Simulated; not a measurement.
CH₃AgOSi⁺, that is Ag(CO)(SiH3) with one electron fewer, relaxed as a doublet with UKS PBE0-D4/def2-SVP, starting from the PBE0-D4/def2-SVP geometry of the neutral singlet. Force threshold 0.02 eV/Å.

In the def2 sets Ag takes a core potential; there is no spin–orbit coupling.

Start:

```xyz
7

Ag    0.426   -0.702    0.298
C     1.443   -2.427    1.019
O     1.973   -3.344    1.399
Si   -0.744    1.256   -0.527
H     0.117    2.158   -1.367
H    -1.285    2.134    0.568
H    -1.929    0.925   -1.390
```

| step | energy (eV) | largest force component (eV/Å) | SCF passes |
| --- | --- | --- | --- |
| 1 | -14988.9669 | 2.878 | 33 |
| 2 | -14989.3094 | 0.794 | 37 |
| 3 | -14989.3784 | 0.260 | 36 |
| 4 | -14989.3852 | 0.013 | 38 |

Force components are those of the run's own axes.

End:

```xyz
7

Ag    0.402   -0.670    0.283
C     1.445   -2.435    1.022
O     1.977   -3.343    1.400
Si   -0.856    1.446   -0.606
H     0.227    2.111   -1.373
H    -1.257    2.085    0.673
H    -1.938    0.807   -1.398
```

By distances, no bond broke or formed. The bond that changes most is Ag1–Si4, from 2.43 to 2.62 Å (atoms count from 1).

No frequencies were taken in this run, so the end may be a saddle point.

It took 11 s on 4 threads of Arm Neoverse V2 on a shared host.
